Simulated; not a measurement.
Q: Excited configurations of Cf IV: one electron is placed in a higher orbital outside [Rn] 5f8. The ground configuration is [Rn] 5f9. All-electron calculation, scalar-relativistic Kohn-Sham, LDA (Slater exchange, Perdew-Wang correlation), spin-polarised, spherical densities, point nucleus; open shells are filled with parallel spins first (spin-orbit coupling, left out, can overturn this in heavy ions). Program: a radial shooting solver on a logarithmic mesh with Libxc functionals. Excitation = E - E(ground); binding = E(ion) - E, where the ion is the core of charge +4; n* = 4/sqrt(2 binding) in atomic units, and the quantum defect is n - n*.

| outer orbital | excitation (eV) | binding (eV) | n* | quantum defect | eigenvalue (eV) | <r> (bohr) |
|---|---|---|---|---|---|---|
| 6d | 8.540 | 30.709 | 2.663 | 3.337 | -25.942 | 2.241 |
| 6f | 25.112 | 14.137 | 3.924 | 2.076 | -11.990 | 4.313 |
| 7s | 8.877 | 30.371 | 2.677 | 4.323 | -26.881 | 2.876 |
| 7p | 16.592 | 22.656 | 3.100 | 3.900 | -20.028 | 3.570 |
| 7d | 24.061 | 15.187 | 3.786 | 3.214 | -13.394 | 4.889 |

Estimate the row for 7f.

A: excitation (eV) 30.048; binding (eV) 9.200; n* 4.864; quantum defect 2.136; eigenvalue (eV) -8.053; <r> (bohr) 7.591. The Delta-SCF ionisation energy is 39.248 eV (NIST Atomic Spectra Database: 37.7 eV, semi-empirical). Self-interaction in the functional shifts the binding energies and quantum defects, so they are the method's values and not measured ones. Open shells are spherical and high-spin; term and fine-structure splittings are not resolved. Spin-orbit splitting is averaged out at the scalar-relativistic level.

Cost: 8 timed runs behind this took 0.48 to 0.55 s of wall time each (median 0.52 s), on one thread (processor not recorded).
